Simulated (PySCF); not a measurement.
The PySCF input:
```python
from pyscf import gto, scf, dft

mol = gto.Mole()
mol.atom = '''
    C    -1.241027    0.218321    0.058090
    C     0.041878   -0.527900    0.050800
    N     1.227038    0.197028   -0.129007
    H    -2.038419   -0.413925    0.444645
    H    -1.163761    1.106736    0.686271
    H    -1.541783    0.552528   -0.944774
    H     0.062801   -1.528630   -0.347993
    H     1.221493    1.093000    0.341349
    H     2.065295   -0.331429    0.070216
'''
mol.basis = 'sto-3g'
mol.charge = 1
mol.spin = 0
mol.verbose = 5
mol.build()

mf = dft.RKS(mol)
mf.xc = 'r2scan'
mf.kernel()
mf.analyze()
```

### Question
What nuclear repulsion energy does R2SCAN/STO-3G (PySCF) give?

### Answer
76.5132 Eh

### Question
What HOMO-LUMO gap does R2SCAN/STO-3G give?

### Answer
5.60 eV

### Question
What is the computed HOMO energy (R2SCAN/STO-3G)?

### Answer
-14.53 eV

### Question
Estimate the number of basis functions that R2SCAN/STO-3G returns for this input.

### Answer
21

### Question
Estimate the total energy that R2SCAN/STO-3G returns for this input.

### Answer
-132.5776 Eh
